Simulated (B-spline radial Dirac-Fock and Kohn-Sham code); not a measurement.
# Md²⁺: non-radiative channels of the 2p1/2 vacancy

System: Md²⁺ in the configuration 1s2 2s2 2p6 3s2 3p6 3d10 4s2 4p6 4d10 4f14 5s2 5p6 5d10 5f13 6s2 6p6.

Input file task.json (cfg lists n, l and occupation; rrms is the nuclear radius in fm):

```json
{"items": [{
  "Z": 101,
  "q": 2,
  "cfg": [[1, 0, 2], [2, 0, 2], [2, 1, 6], [3, 0, 2], [3, 1, 6], [3, 2, 10], [4, 0, 2], [4, 1, 6], [4, 2, 10], [4, 3, 14], [5, 0, 2], [5, 1, 6], [5, 2, 10], [5, 3, 13], [6, 0, 2], [6, 1, 6]],
  "A": 258,
  "rrms": 5.8921,
  "do": ["binding", "quiet", "decay"],
  "holes": ["K", "L1", "L2", "L3", "M1", "M2", "M3", "M4", "M5", "N1", "N2", "N3", "N4", "N5", "N6", "N7"]
}]}
```

Run with: `python xray_run.py task.json out`

Model: a relativistic independent-particle model: LDA orbitals of the hole state, radiative multipoles to third order, Auger rates from the Coulomb interaction with a continuum orbital, Dirac-Fock energies. Program: an atomic code on a B-spline grid. Kinetic energies are configuration averages from the vacuum level; the two-hole energies are estimated from single-hole states.

| transition | kinetic energy (eV) | width (meV) | share (%) |
| --- | --- | --- | --- |
| L2-L3M3 | 370.0 | 212 | 3.7 |
| L2-L3M4 | 1015.9 | 1280 | 22.1 |
| L2-L3M5 | 1303.4 | 274 | 4.7 |
| L2-L3N2 | 4172.1 | 274 | 4.7 |
| L2-L3N4 | 4896.2 | 267 | 4.6 |
| L2-M1M2 | 12869.4 | 170 | 2.9 |
| L2-M2M3 | 14748.7 | 371 | 6.4 |
| L2-M2M5 | 15681.5 | 213 | 3.7 |
| L2-M3M4 | 16864.5 | 174 | 3.0 |
| L2-M4M5 | 17796.0 | 462 | 8.0 |

Coster-Kronig rates are the weakest part of this model and often come out 1.5 to 2.5 times too large. The listed channels hold 64 % of the non-radiative rate. Summed by principal shells, of 5.80 eV in all: LMM 32.9 %, LLM 30.5 %, LMN 15.2 %, LLN 12.1 %, LMO 3.5 %, LLO 2.7 %.

Values without a named source are computed, but for edge energies of neutral atoms, which are taken from tables.
